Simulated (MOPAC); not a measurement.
MOPAC input (PM6):

```
PM6 PRECISE GNORM=0.05 LET XYZ GEO-OK AUX(PRECISION=9) THREADS=1
Hg2

Hg   -0.00000000 1   -0.00000000 1   -1.87332600 1
Hg    0.00000000 1    0.00000000 1    1.87332600 1
```

Output:

```
 *******************************************************************************
 **                                                                           **
 **                              MOPAC v23.2.5                                **
 **                                                                           **
 *******************************************************************************
 ** MOPAC's Digital Object Identifier: https://doi.org/10.5281/zenodo.6511958 **
 **                                                                           **
 ** Please cite the open-source release paper for use of this MOPAC version:  **
 ** J. E. Moussa and J. J. P. Stewart (2026)                                  **
 ** MOPAC: An open-source semiempirical molecular orbital program             **
 ** J. Open Source Softw., 11(119), 8025, https://doi.org/10.21105/joss.08025 **
 *******************************************************************************

                              PM6 CALCULATION RESULTS

 *******************************************************************************
 *  PM6        - The PM6 Hamiltonian to be used
 *  GEO-OK     - OVERRIDE INTERATOMIC DISTANCE AND OTHER SAFETY CHECKS
 *  LET        - OVERRIDE SOME SAFETY CHECKS
 *  PRECISE    - TIGHTER CRITERIA TO BE USED
 *  XYZ        - CARTESIAN COORDINATE SYSTEM TO BE USED
 *  GNORM      - EXIT WHEN GRADIENT NORM DROPS BELOW 0.050
 *  AUX        - OUTPUT AUXILIARY INFORMATION
 *******************************************************************************
PM6 PRECISE GNORM=0.05 LET XYZ GEO-OK AUX(PRECISION=9) THREADS=1
 Hg2

   ATOM   CHEMICAL          X               Y               Z
  NUMBER   SYMBOL      (ANGSTROMS)     (ANGSTROMS)     (ANGSTROMS)

     1      Hg         -0.00000000  *  -0.00000000  *  -1.87332600  *
     2      Hg          0.00000000  *   0.00000000  *   1.87332600  *

          CARTESIAN COORDINATES

    NO.       ATOM           X           Y           Z

     1        Hg         -0.0000     -0.0000     -1.8733
     2        Hg          0.0000      0.0000      1.8733

 General Reference for PM6:
 "Optimization of Parameters for Semiempirical Methods V: Modification of NDDO Approximations
 and Application to 70 Elements", J. J. P. Stewart, J. Mol. Mod., 13, 1173-1213 (2007)
 URL: https://link.springer.com/article/10.1007/s00894-007-0233-4

           Empirical Formula: Hg2  =     2 atoms

      MOLECULAR POINT GROUP   :   D*h

      RHF CALCULATION, NO. OF DOUBLY OCCUPIED LEVELS = 2

          Geometry optimization using EF

          DIAGONAL MATRIX USED AS START HESSIAN

 CYCLE:     1  GRAD.:     4.080 HEAT:  35.63530
 CYCLE:     2  GRAD.:     4.289 HEAT:  35.54992
 CYCLE:     3  GRAD.:     4.527 HEAT:  35.45995
 CYCLE:     4  GRAD.:     5.069 HEAT:  35.26433
 CYCLE:     5  GRAD.:     6.248 HEAT:  34.80308
 CYCLE:     6  GRAD.:     8.360 HEAT:  33.31030
 CYCLE:     7  GRAD.:     6.850 HEAT:  30.89214
 CYCLE:     8  GRAD.:     0.341 HEAT:  29.27477
 CYCLE:     9  GRAD.:     0.357 HEAT:  29.25982
 CYCLE:    10  GRAD.:     0.358 HEAT:  29.23670
 CYCLE:    11  GRAD.:     0.015 HEAT:  29.19000

     GRADIENT =  0.01525 IS LESS THAN CUTOFF =  0.05000

 -------------------------------------------------------------------------------
 PM6 PRECISE GNORM=0.05 LET XYZ GEO-OK AUX(PRECISION=9) THREADS=1
 Hg2

     GEOMETRY OPTIMISED USING EIGENVECTOR FOLLOWING (EF).
     SCF FIELD WAS ACHIEVED

                              PM6 CALCULATION
                                                       MOPAC v23.2.5 Linux

          FINAL HEAT OF FORMATION =         29.19000 KCAL/MOL =     122.13095 KJ/MOL

          COSMO AREA              =         83.46 SQUARE ANGSTROMS
          COSMO VOLUME            =         51.42 CUBIC ANGSTROMS

          GRADIENT NORM           =          0.01525          =       0.01078 PER ATOM
          IONIZATION POTENTIAL    =         11.195888 EV
          HOMO LUMO ENERGIES (EV) =        -11.196  0.022
          NO. OF FILLED LEVELS    =          2
          MOLECULAR WEIGHT        =        401.1800         POINT GROUP:  D*h

          MOLECULAR DIMENSIONS (Angstroms)

            Atom       Atom       Distance
           Hg     2   Hg     1     5.53453
           Hg     2   Hg     1     0.00000
           Hg     2   Hg     1     0.00000

          SCF CALCULATIONS        =         12

   ATOM   CHEMICAL          X               Y               Z
  NUMBER   SYMBOL      (ANGSTROMS)     (ANGSTROMS)     (ANGSTROMS)

     1      Hg          0.00000000  *   0.00000000  *  -2.76726727  *
     2      Hg          0.00000000  *   0.00000000  *   2.76726727  *

                             CARTESIAN COORDINATES

   1   Hg        0.000000000     0.000000000    -2.767267270
   2   Hg        0.000000000     0.000000000     2.767267270

           Empirical Formula: Hg2  =     2 atoms

      MOLECULAR POINT GROUP   :   D*h

                  EIGENVALUES
 -11.26349 -11.19589   0.02187   0.84306   0.84306   1.16135   1.16135   1.97509

              NET ATOMIC CHARGES AND DIPOLE CONTRIBUTIONS

  ATOM NO.   TYPE          CHARGE      No. of ELECS.   s-Pop       p-Pop
    1         Hg          -0.000000        2.0000     1.99901     0.00099
    2         Hg           0.000000        2.0000     1.99901     0.00099
 DIPOLE           X         Y         Z       TOTAL
 POINT-CHG.     0.000     0.000     0.000     0.000
 HYBRID         0.000     0.000     0.000     0.000
 SUM            0.000     0.000     0.000     0.000

          ATOMIC ORBITAL ELECTRON POPULATIONS

     Atom    s        px        py        pz
    1 Hg   1.99901   0.00000   0.00000   0.00099
    2 Hg   1.99901   0.00000   0.00000   0.00099

 **********************
 *                    *
 * JOB ENDED NORMALLY *
 *                    *
 **********************

 == MOPAC DONE ==
```

The geometry given is a B3LYP-D3(BJ)/def2-TZVP minimum.
